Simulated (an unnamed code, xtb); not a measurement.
# Two structures of CH8B2Sn

We compare X, a singlet given by its coordinates, with Y, a singlet given by its coordinates. Both are isolated molecules in the gas phase, relaxed with PBE-D3(BJ)/def2-SVP.

X (Å):

```csv
atom,x (Å),y (Å),z (Å)
C,0.8594,-2.2629,-0.2845
B,0.5617,-0.7554,-0.1021
B,0.2422,0.6732,0.2903
Sn,1.9768,0.5869,1.8484
H,1.8268,-2.4067,-0.8069
H,0.8938,-2.8256,0.6700
H,0.0693,-2.7194,-0.9186
H,-0.4824,-0.3445,0.8006
H,-0.3149,1.7367,0.2168
H,2.8102,-0.9213,2.0460
H,1.3976,1.0511,3.4170
H,3.1397,1.7487,1.3084
```

Close contacts (Å): C1–B2 1.55, B2–B3 1.52, B2–Sn4 2.76, B3–Sn4 2.33, C1–H5 1.11, C1–H6 1.11, C1–H7 1.11, B2–H8 1.44, B3–H8 1.35, B3–H9 1.20, Sn4–H10 1.73, Sn4–H11 1.74, Sn4–H12 1.73.

Y (Å):

```
atom    x (Å)    y (Å)    z (Å)
   C  -1.8264  -0.3456  -1.9782
   B  -2.2353  -0.0056  -0.5478
   B   0.4458   2.3403  -3.6006
  Sn   0.0225   0.9431  -1.9177
   H  -2.8838   1.0015  -0.3107
   H  -1.8447  -0.6844   0.3875
   H  -1.4247  -1.3517  -2.2149
   H  -2.3611   0.0925  -2.8439
   H   0.2340   1.3659  -0.2232
   H   0.1057   1.8765  -4.6695
   H  -0.5295   2.8353  -2.9298
   H   1.4896   2.9352  -3.4229
```

Close contacts (Å): C1–B2 1.53, C1–Sn4 2.25, B2–Sn4 2.81, B3–Sn4 2.23, C1–H7 1.11, C1–H8 1.11, B2–H5 1.22, B2–H6 1.22, B3–H10 1.21, B3–H11 1.28, B3–H12 1.21, Sn4–H9 1.76, Sn4–H11 2.22.

Question: Which of the two would you expect CCSD(T)/def2-SVP + ΔMP2/def2-TZVPP electronic energies to favour?

Answer: Not settled: CCSD(T)/def2-SVP + ΔMP2/def2-TZVPP gives E(Y) − E(X) = −0.178 eV, but this leans on the basis-set step: CCSD(T) alone gives −0.035 eV.

Level by level:

| level | geometry | E(Y) − E(X) (eV) | departure from the last row (eV) | job, with rough time for the two |
| --- | --- | --- | --- | --- |
| PBE-D3(BJ)/def2-SVP | PBE-D3(BJ)/def2-SVP | −0.013 | +0.165 | optimisation, 1.9 min |
| HF/def2-SVP | PBE-D3(BJ)/def2-SVP | −0.132 | +0.046 | part of the CCSD(T) run |
| MP2/def2-SVP | PBE-D3(BJ)/def2-SVP | −0.011 | +0.167 | part of the CCSD(T) run |
| CCSD(T)/def2-SVP | PBE-D3(BJ)/def2-SVP | −0.035 | +0.142 | single point |
| CCSD(T)/def2-SVP + ΔMP2/def2-TZVPP | PBE-D3(BJ)/def2-SVP | −0.178 |  | single point, 38 s |

PBE-D3(BJ)/def2-SVP, MP2/def2-SVP find them nearly level. The largest departure from CCSD(T)/def2-SVP + ΔMP2/def2-TZVPP is that of MP2/def2-SVP, 0.167 eV. Levels run at GFN2-xTB geometries aren't shown. The last row adds to CCSD(T) the change of the MP2 difference between the two basis sets, here −0.142 eV, a large step that makes the value less sure.

With harmonic frequencies from PBE-D3(BJ)/def2-SVP (ideal gas, rigid rotor, one conformer each, 298.15 K, 1 atm): on the last row, ΔE + ΔZPE = −0.145 eV. A mode under 50 cm⁻¹ makes harmonic enthalpies and free energies unreliable, so none is given.

The correlated steps freeze 7 core orbitals; the filled d shell of Sn is correlated, in a basis made for valence electrons. Atoms past krypton carry core potentials in the def2 sets and no spin–orbit term is included. Run with the unnamed code; the last row on 2 threads of Arm Neoverse V1 on a shared host.
